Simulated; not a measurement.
The gradient vanishes at this geometry of SbFCl.

```xyz
3

Sb     0.0917     0.0000    -0.9409
F      1.5359     0.0000     0.3100
Cl    -1.6276     0.0000     0.6309
```
Charge 0, spin multiplicity 2.

Problem. A frequency calculation with PBE0-D3(BJ)/def2-TZVP with def2 ECPs, unrestricted follows. What does it show?

Solution. Minimum. Modes (cm⁻¹): 166, 377, 621. The finite-difference Hessian keeps the D3 coordination weights fixed. At this point <S²> = 0.75. Spin–orbit coupling is left out, which matters for heavy atoms.
